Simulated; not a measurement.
Correlation energies from several functionals, in hartree. Species: Mc [Rn] 5f14 6d10 7s2 7p3; Sr+ [Kr] 5s1; Th4+ [Rn]; Pt13+ [Kr] 4d10 4f14 5s2 5p3. Method: non-relativistic Kohn-Sham, exchange-only PBE, spin-polarised, spherical densities, point nucleus; computed with a radial shooting solver on a logarithmic mesh with Libxc functionals. Every spin shell is full or empty, so the densities are truly spherical. Functionals are evaluated on that one density, not self-consistently.

| functional | Mc | Sr+ | Th4+ | Pt13+ |
|---|---|---|---|---|
| PW92 | -12.514 | -3.4014 | -9.2438 | -7.2344 |
| PZ | -12.532 | -3.3994 | -9.2553 | -7.2396 |
| Wigner | -6.1763 | -1.9386 | -4.6797 | -3.5157 |
| PBE | -7.6146 | -1.8237 | -5.4526 | -4.1170 |
| PBEsol | -8.4569 | -2.0840 | -6.0957 | -4.6210 |
| LYP | -6.3883 | -1.8078 | -4.7580 | -3.6563 |
| P86 | -8.5126 | -2.0787 | -6.1291 | -4.6587 |
| PW91 | -8.1330 | -1.9800 | -5.8523 | -4.4526 |
| AM05 | -11.882 | -3.1462 | -8.7283 | -6.8179 |
| OP (B88) | -6.3034 | -1.7449 | -4.6802 | -3.5894 |
| TPSS | -7.6067 | -1.8253 | -5.4503 | -4.1152 |
| revTPSS | -7.6595 | -1.8519 | -5.4922 | -4.1428 |
| r2SCAN | -7.6682 | -1.8410 | -5.4977 | -4.1647 |
| B95 | -9.5368 | -2.2066 | -6.8350 | -5.2434 |

Timing: 4 timed runs behind this took 0.27 to 0.55 s of wall time each, on one thread (processor not recorded).
